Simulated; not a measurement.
Results of a calculation; reference values are marked as such.
Se4+, 30 electrons, occupied as [Ar] 3d10 4s1 4d1 (not the ground configuration). Level of theory: scalar-relativistic Kohn-Sham, LDA (Slater exchange, VWN5 correlation), spin-polarised, spherical densities, finite nucleus; open shells are filled with parallel spins first; Fermi nuclear charge, rms radius 4.14 fm (a radial shooting solver on a logarithmic mesh with Libxc functionals).

Normalised radial functions P(r) = r R(r), r in bohr:

r	3p down	4s up	4s down
0.005701	0.0147	0.0915	0.0927
0.006531	0.0189	0.1012	0.1025
0.007483	0.0241	0.1115	0.1129
0.008573	0.0308	0.1221	0.1236
0.009822	0.0393	0.1328	0.1345
0.01125	0.0499	0.1433	0.1452
0.01289	0.0633	0.1533	0.1552
0.01477	0.0799	0.1621	0.1642
0.01692	0.1005	0.1691	0.1713
0.01923	0.1241	0.1733	0.1756
0.02204	0.1545	0.1744	0.1767
0.02525	0.1910	0.1709	0.1731
0.02892	0.2343	0.1617	0.1638
0.03314	0.2848	0.1456	0.1475
0.03796	0.3427	0.1215	0.1231
0.04349	0.4073	0.0887	0.0898
0.04983	0.4772	0.0469	0.0475
0.05709	0.5498	-0.0034	-0.0035
0.06541	0.6211	-0.0607	-0.0615
0.07494	0.6852	-0.1220	-0.1236
0.08585	0.7346	-0.1828	-0.1852
0.09836	0.7599	-0.2372	-0.2402
0.1118	0.7524	-0.2758	-0.2793
0.1281	0.7013	-0.2958	-0.2996
0.1467	0.5968	-0.2868	-0.2904
0.1681	0.4335	-0.2429	-0.2459
0.1926	0.2115	-0.1622	-0.1640
0.2207	-0.0611	-0.0480	-0.0482
0.2528	-0.3672	0.0894	0.0910
0.2896	-0.6814	0.2332	0.2366
0.3318	-0.9722	0.3611	0.3660
0.3802	-1.2073	0.4488	0.4545
0.4356	-1.3593	0.4750	0.4804
0.499	-1.4122	0.4256	0.4295
0.5717	-1.3650	0.2983	0.2994
0.6498	-1.2418	0.1166	0.1142
0.7444	-1.0513	-0.1212	-0.1276
0.8529	-0.8299	-0.3752	-0.3849
0.9771	-0.6083	-0.6105	-0.6216
1.119	-0.4114	-0.7942	-0.8035
1.283	-0.2546	-0.9009	-0.9054
1.469	-0.1427	-0.9182	-0.9166
1.684	-0.0716	-0.8496	-0.8433
1.929	-0.0317	-0.7149	-0.7072
2.21	-0.0122	-0.5449	-0.5391
2.532	-0.0040	-0.3734	-0.3711
2.9	-0.0011	-0.2276	-0.2285
3.297	-0.0003	-0.1269	-0.1293
3.777	0.0000	-0.0592	-0.0616
4.327	0.0000	-0.0234	-0.0251
4.957	0.0000	-0.0077	-0.0085
5.68	0.0000	-0.0021	-0.0024
6.507	0.0000	-0.0004	-0.0005
7.455	0.0000	-0.0001	-0.0001

3p down: eigenvalue -208.44 eV, 1 radial node at r = 0.214 bohr, <r> = 0.588 bohr, 90 % of the charge inside 0.900 bohr. 4s up: eigenvalue -65.917 eV, 3 radial nodes at r = 0.0566, 0.232, 0.696 bohr, <r> = 1.57 bohr, 90 % of the charge inside 2.27 bohr. 4s down (empty): eigenvalue -63.166 eV, 3 radial nodes at r = 0.0566, 0.232, 0.694 bohr, <r> = 1.56 bohr, 90 % of the charge inside 2.27 bohr.

Run time: the calculation behind this took 0.18 s on one thread (processor not recorded).
